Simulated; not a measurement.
Cartesian coordinates (Å):
SMILES: B1NB2NBN3BNBN4BNB(N1)N2B34
```xyz
26

B     -0.0007    -3.6265     0.0024
N     -1.2195    -2.8902     0.0014
B     -1.2514    -1.4566     0.0005
N     -2.4747    -0.7038    -0.0005
B     -2.5039     0.7134    -0.0014
N     -1.2567     1.4393    -0.0015
B     -1.2511     2.8778    -0.0027
N      0.0007     3.5563    -0.0029
B      1.2523     2.8773    -0.0017
N      1.2573     1.4388    -0.0004
B      2.5042     0.7124     0.0008
N      2.4744    -0.7048     0.0019
B      1.2508    -1.4571     0.0017
N      1.2183    -2.8907     0.0026
N     -0.0002    -0.7303     0.0007
B      0.0001     0.7122    -0.0004
H     -0.0010    -4.8363     0.0031
H     -2.0889    -3.4069     0.0013
H     -3.3597    -1.1938    -0.0005
H     -3.5590     1.3031    -0.0023
H     -2.2870     3.5004    -0.0034
H      0.0009     4.5676    -0.0038
H      2.2884     3.4994    -0.0017
H      3.5596     1.3017     0.0009
H      3.3592    -1.1951     0.0027
H      2.0875    -3.4077     0.0033
```
Charge 0, spin multiplicity 1.

Level of theory: frozen-core CCSD(T)/def2-SVP // PBE0-D3(BJ)/def2-SVP run with an electronic-structure code.

- HF energy = -639.27119 Ha
- MP2 correlation energy = -1.90402 Ha

### Question
Estimate the CCSD correlation energy, the (T) correction, the total energy and the T1 diagnostic.

### Answer

| Property | Value |
|---|---|
| CCSD correlation energy | -1.99700 Ha |
| (T) correction | -0.07165 Ha |
| CCSD(T) total energy | -641.33983 Ha |
| T1 diagnostic | 0.016 |
